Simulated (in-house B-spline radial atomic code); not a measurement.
Inner levels of californium as electrons are removed. A shift is the extra binding of the orbital against the neutral atom ([Rn] 5f5/2(6) 5f7/2(4) 7s2). The density at the nucleus is averaged over the nuclear charge. Computed with a B-spline radial code for spherical atoms: Dirac-Hartree-Fock, jj configuration that fills j = l - 1/2 first, finite nuclei.

A number in brackets counts the electrons of a j subshell.

```tsv
ion	configuration	shift of 2p1/2 (eV)	shift of 2s1/2 (eV)	shift of 1s1/2 (eV)	radius of 2p1/2 (bohr)	radius of 2s1/2 (bohr)	radius of 1s1/2 (bohr)	Σ<r²> (bohr²)	change of density at nucleus (bohr⁻³)
Cf83+	[Ne] 3s2 3p1/2(2) 3p3/2(1)	7911.12	7813.86	8154.04	0.040597	0.050632	0.012395	0.11245	-45805.9
Cf84+	[Ne] 3s2 3p1/2(2)	8159.45	8050.42	8429.02	0.040562	0.050598	0.012393	0.091526	-40405.1
Cf85+	[Ne] 3s2 3p1/2(1)	8424.73	8316.24	8762.6	0.04056	0.050545	0.012391	0.075251	-59710.2
Cf86+	[Ne] 3s2	8691.89	8583.86	9099.04	0.040523	0.050491	0.012388	0.059232	-79460.4
Cf87+	[Ne] 3s1	8951.49	8824.97	9396.28	0.040487	0.05049	0.012387	0.041227	-254022
Cf88+	[He] 2s2 2p6	?	?	?	?	?	?	?	?
Cf89+	[He] 2s2 2p1/2(2) 2p3/2(3)	?	?	?	?	?	?	?	?
Cf90+	[He] 2s2 2p1/2(2) 2p3/2(2)	10234.5	9935.51	10958.9	0.040113	0.050149	0.012377	0.016836	-405785
Cf91+	[He] 2s2 2p1/2(2) 2p3/2(1)	10750.9	10373.7	11598	0.039946	0.049994	0.012372	0.013628	-392890
```

Question: Fill in the row of Cf88+.

Answer: shift of 2p1/2 (eV): 9212.57; shift of 2s1/2 (eV): 9067.36; shift of 1s1/2 (eV): 9695.49; radius of 2p1/2 (bohr): 0.04045; radius of 2s1/2 (bohr): 0.050461; radius of 1s1/2 (bohr): 0.012386; Σ<r²> (bohr²): 0.023442; change of density at nucleus (bohr⁻³): -431169.

Question: Fill in the row of Cf89+.

Answer: shift of 2p1/2 (eV): 9721.69; shift of 2s1/2 (eV): 9500.07; shift of 1s1/2 (eV): 10324.7; radius of 2p1/2 (bohr): 0.040281; radius of 2s1/2 (bohr): 0.050305; radius of 1s1/2 (bohr): 0.012382; Σ<r²> (bohr²): 0.020107; change of density at nucleus (bohr⁻³): -418545.

Cost: 10 timed runs behind this needed 0.13 to 2 s of wall time each (median 0.21 s), on one thread (processor not recorded).
